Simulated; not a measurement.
The same group exchange along the group O, S, Se.

Program: an electronic-structure code. Geometries: PBE0-D4/def2-TZVP. ΔE: electronic, gas phase. CCSD(T)/CBS adds triple-zeta CCSD(T) − MP2 to the extrapolated MP2 energy (def2 sets, frozen cores). This one scheme is used for every species. Functionals use def2-TZVPP. For Ga, Se outer-core shells are correlated without core-valence functions, which leaves a few kJ/mol of doubt a bond. Scalar relativity is left out up to krypton. One conformer a species, not always the lowest.

```json
{"reaction": "`COCF` + `[F][GaH][F]` → `C[O][Ga]([F])[F]` + `CF`", "LDA (SPW92) (eV)": "-0.39", "CCSD(T)/CBS(def2) (eV)": "-0.70"}
{"reaction": "`CSCF` + `[F][GaH][F]` → `C[S][Ga]([F])[F]` + `CF`", "LDA (SPW92) (eV)": "-0.93", "CCSD(T)/CBS(def2) (eV)": "-1.14"}
{"reaction": "`C[Se]CF` + `[F][GaH][F]` → `C[Se][Ga]([F])[F]` + `CF`", "LDA (SPW92) (eV)": "-1.17", "CCSD(T)/CBS(def2) (eV)": "-1.35"}
```

Largest T1 diagnostic: 0.015, for `[F][GaH][F]`.

Wall-clock times of runs on species here: CCSD(T)/def2-TZVPP single point (8 runs), 1.5 s to 5 min each. They ran on 2 to 4 threads of Arm Neoverse V1 or Arm Neoverse V2 (where recorded). Some shared hosts; development build.
